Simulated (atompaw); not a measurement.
# LDA (PW92) PAW (atompaw) dataset for zinc (Zn), scalar-relativistic all-electron reference.

Zn (Z = 30), PAW, made with atompaw 4.2.0.5 (LDA (PW92), scalar-relativistic). Core [Ar], reference 3d10 4s2 4p0. Waves: 4s (bound): rc 2.75 bohr; 4s channel at 0.05 Ry: rc 2.75 bohr; 4p (bound, empty): rc 2.75 bohr; 4p channel at 3.45 Ry: rc 2.75 bohr; 3d (bound): rc 1.15 bohr; 3d channel at 1.25 Ry: rc 1.15 bohr. Local part: vpsmatchnc scheme with l = 3 at 0 Ry, radius 2.40 bohr. Core correction: smooth core density matched at 2.65 bohr. Augmentation charge: sinc compensation charge, radius 2.15 bohr; PAW radius 2.75 bohr; waves and projectors: custom rrkj vanderbiltortho.

All-electron outer shells of the reference configuration (LDA (PW92), scalar-relativistic, ld1.x):

```csv
shell,level (eV),outermost node (bohr),outermost maximum (bohr)
3s,-128.63,0.28,0.59
3p,-83.26,0.25,0.59
3d,-10.42,–,0.56
4s,-6.22,0.85,2.09
4p,-1.23,0.92,3.04
```

Task: Does the generator finish with these settings?

Result: Yes, a potential is produced.

Task: Estimate the cutoffs (Ry, on a coarse ladder) from which the occupation-weighted sum of valence levels, in a spherical-Bessel basis at the reference potential, stays within 10 and 1 mRy of its value at 400 Ry.

Result: 110 Ry and 180 Ry.

Task: What does a ghost test show?

Result: No extra level below or beside the all-electron valence levels (s, p, d, f tested).

Task: Is the overlap operator S = 1 + Σ q|β⟩⟨β| positive definite (Bessel basis up to 400 Ry)?

Result: Yes: its lowest eigenvalue is 0.29 (s channel).

Task: Which valence shell sets the plane-wave cutoff?

Result: 3d: its level needs 110 Ry to come within 1 mRy, against 6 Ry for 4s.

Run time: the atompaw run behind this took 9.4 s on one thread (processor not recorded).
